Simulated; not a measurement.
# Group exchange: C2H8OSi + CH8O4Si2 → C2H10OSi2 + CH6O4Si

Species: C2H8OSi `CC[SiH2]O`, singlet; CH8O4Si2 `CO[Si](O)(O)O[SiH3]`, singlet; C2H10OSi2 `O[SiH2]CC[SiH3]`, singlet; CH6O4Si `CO[Si](O)(O)O`, singlet. The partners trade H for SiH3: C–H and O–SiH3 bonds give way to C–SiH3 and O–H.

Shapes, held fixed at every level: PBE0-D4/def2-TZVP. Flexible molecules stand in one conformer, not always the lowest. Programs: an electronic-structure code. Electronic energies: no zero-point or thermal term.

```json
{"level": "PBE-D4/def2-TZVPP", "kind": "GGA", "ΔE (kJ/mol)": "+103.3", "less CCSD(T)/CBS estimate": "-17.5"}
{"level": "B3LYP-D4/def2-TZVPP", "kind": "global hybrid", "ΔE (kJ/mol)": "+123.1", "less CCSD(T)/CBS estimate": "+2.3"}
{"level": "PBE0-D4/def2-TZVPP", "kind": "global hybrid", "ΔE (kJ/mol)": "+110.8", "less CCSD(T)/CBS estimate": "-10.0"}
{"level": "wB97M-V/def2-TZVPP", "kind": "range-separated hybrid", "ΔE (kJ/mol)": "+118.3", "less CCSD(T)/CBS estimate": "-2.5"}
{"level": "wB97X-V/def2-TZVPP", "kind": "range-separated hybrid", "ΔE (kJ/mol)": "+120.1", "less CCSD(T)/CBS estimate": "-0.7"}
{"level": "B2PLYP/def2-TZVPP", "kind": "double hybrid", "ΔE (kJ/mol)": "+126.7", "less CCSD(T)/CBS estimate": "+5.9"}
{"level": "MP2/def2-TZVPP", "kind": "perturbation theory", "ΔE (kJ/mol)": "+121.7", "less CCSD(T)/CBS estimate": "+0.9"}
{"level": "CCSD(T)/CBS estimate", "kind": "coupled cluster or CI", "ΔE (kJ/mol)": "+120.8", "less CCSD(T)/CBS estimate": "0.0"}
```

The highest level, CCSD(T)/CBS estimate, gives ΔE = +120.8 kJ/mol; the levels span +103.3 to +126.7. The column of differences is taken from that level and isn't an error. No measured value is set beside it here. The CBS estimate extrapolates MP2 from def2-TZVPP and def2-QZVPP and adds CCSD(T) − MP2 in the triple-zeta set, cores frozen.

Cost: 31 of the runs behind this (inputs of 12 to 15 atoms) took 1.2 s to 6 min of wall time each (median 4.6 s), on 2 to 4 threads of various AMD EPYC, Arm Neoverse and Intel Xeon processors, plus one NVIDIA H100 GPU for 15 of the runs. The hosts and some GPUs were shared, and the program was a development build.
